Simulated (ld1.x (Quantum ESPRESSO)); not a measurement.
Debugging a pseudopotential input (californium, ld1.x (Quantum ESPRESSO) 7.5)

Command:

```bash
ld1.x < Cf.in > Cf.out
```

Input:

```
&input
   title='Cf', zed=98., rel=2, dft='BP', iswitch=3,
   config='[Rn] 5f9 6d0 7s0 7p0',
   nld=4, rlderiv=3.60, eminld=-6.0, emaxld=5.0, deld=0.02
 /
 &inputp
   pseudotype=2, tm=.true., lloc=-2, rcloc=3.20,
   nlcc=.false.,
   file_pseudopw='Cf.UPF', file_wfcaegen='ae.wfc', file_wfcncgen='nc.wfc', file_beta='beta', file_chi='chi'
 /
4
7S  1  0   0.00   0.00  2.45  2.45  0.0
6P  2  1   6.00   0.00  1.50  1.50  0.0
6D  3  2   0.00   0.00  3.30  3.30  0.0
5F  4  3   9.00   0.00  0.90  0.90  0.0
 &test
   configts(1)='5f9 6p6 6d0 7s0 7p0'
 /
```

This is an input that runs to its end, with one change: rel changed from 1 to 2.

How does the run end?

The program runs through. The occupied levels of the test differ from the all-electron ones by at most 0.00117 Ry (unchanged input: 0.00055 Ry).

```
     eps = 7.6E-15  iter = 19

     Etot =  -66221.684115 Ry,  -33110.842057 Ha, -900991.912157 eV
     Etotps =  -192.887569 Ry,     -96.443785 Ha,   -2624.369075 eV

     Ekin =     173.993185 Ry,      86.996592 Ha,    2367.297877 eV
     Encl =    -338.369075 Ry,    -169.184537 Ha,   -4603.745791 eV
     Ehrt =     153.849217 Ry,      76.924608 Ha,    2093.225232 eV
     Ecxc =     -19.774370 Ry,      -9.887185 Ha,    -269.044008 eV
     Epseu=    -162.586526 Ry,     -81.293263 Ha,   -2212.102384 eV

     ---------------------- End of pseudopotential test ----------------------
```

Time and hardware: of two timed runs behind this, the shorter took 1.1 s of wall time and the longer 4.8 s, on one thread (processor not recorded).
